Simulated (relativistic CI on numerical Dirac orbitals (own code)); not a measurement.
Computed by Dirac-Coulomb-Breit CI, orbitals from a KLI potential per configuration, model QED (radiative potential, 1s self-energy scaled to tabulated hydrogen-like ionisation energies), unscaled Slater integrals (own radial code, finite nucleus).

Configurations in the expansion (outside the closed core [Ar] 3d10): 4s²4p⁶4d¹⁰4f¹², 4s²4p⁶4d⁹4f¹³, 4s²4p⁶4d¹⁰4f¹¹5s, 4s²4p⁶4d⁸4f¹⁴, 4s²4p⁶4d¹⁰4f¹⁰5s², 4s²4p⁶4d¹⁰4f¹¹5p, 4s²4p⁵4d¹⁰4f¹³, 4s²4p⁶4d¹⁰4f¹⁰5s5p, 4s²4p⁶4d¹⁰4f¹¹5d, 4s²4p⁶4d¹⁰4f¹⁰5p², 4s²4p⁶4d¹⁰4f¹⁰5s5d, 4s²4p⁶4d⁹4f¹²5s, 4s²4p⁶4d⁹4f¹¹5s², 4s4p⁶4d¹⁰4f¹³, 4s²4p⁴4d¹⁰4f¹⁴, 4s²4p⁶4d¹⁰4f¹¹5f, 4s²4p⁶4d⁸4f¹³5s, 4s²4p⁶4d⁹4f¹²5p, 4s²4p⁶4d¹⁰4f¹¹6s, 4s²4p⁶4d¹⁰4f¹¹5g, 4s²4p⁵4d⁹4f¹⁴, 4s²4p⁶4d¹⁰4f¹¹6p, 4s²4p⁶4d¹⁰4f¹¹6d, 4s²4p⁶4d⁸4f¹³5d, 4s²4p⁵4d¹⁰4f¹²5s, 4p⁶4d¹⁰4f¹⁴, 4s²4p⁶4d¹⁰4f¹¹7s, 4s4p⁶4d⁹4f¹⁴, 4s²4p⁴4d¹⁰4f¹³5s, 4s4p⁶4d¹⁰4f¹²5s, 4s4p⁵4d¹⁰4f¹⁴, 4s4p⁵4d¹⁰4f¹³5s, 4p⁶4d¹⁰4f¹³5s, 4s4p⁶4d¹⁰4f¹²6s. Levels of other configurations are missing.

At this charge energies of transitions that change n are usually good to better than 1 %, and those within a shell (Δn = 0) to a few per cent. Terms inside the open d or f shell come out 10 to 20 % too wide with unscaled integrals.

Outline of the computed level scheme of Bk XL. Lowest level of each configuration: 4s²4p⁶4d¹⁰4f¹² ³H6 at 0.000 eV; 4s²4p⁶4d¹⁰4f¹¹5s ⁵I°8 at 254.306 eV.

Some strong electric-dipole decays among the lowest 45 levels: 4s²4p⁶4d¹⁰4f¹¹5s ³D°1 → 4s²4p⁶4d¹⁰4f¹² ¹D2 (1.9e+07 s⁻¹); 4s²4p⁶4d¹⁰4f¹¹5s ³P°2 → 4s²4p⁶4d¹⁰4f¹² ¹D2 (1.2e+07 s⁻¹); 4s²4p⁶4d¹⁰4f¹¹5s ³F°3 → 4s²4p⁶4d¹⁰4f¹² ¹D2 (1.1e+07 s⁻¹); 4s²4p⁶4d¹⁰4f¹¹5s ³D°1 → 4s²4p⁶4d¹⁰4f¹² ³P0 (1.0e+07 s⁻¹); 4s²4p⁶4d¹⁰4f¹¹5s ³D°3 → 4s²4p⁶4d¹⁰4f¹² ³F4 (5.8e+06 s⁻¹); 4s²4p⁶4d¹⁰4f¹¹5s ³I°6 → 4s²4p⁶4d¹⁰4f¹² ³H5 (5.8e+06 s⁻¹); 4s²4p⁶4d¹⁰4f¹¹5s ³H°6 → 4s²4p⁶4d¹⁰4f¹² ³H6 (5.4e+06 s⁻¹); 4s²4p⁶4d¹⁰4f¹¹5s ¹H°5 → 4s²4p⁶4d¹⁰4f¹² ³F4 (4.6e+06 s⁻¹).

LS names give the leading component of a level, which can be under half, so a name can repeat, a term be missing and a line seem to break the LS rules.

Cost: the run behind this needed 14 s of wall time on one thread (processor not recorded).
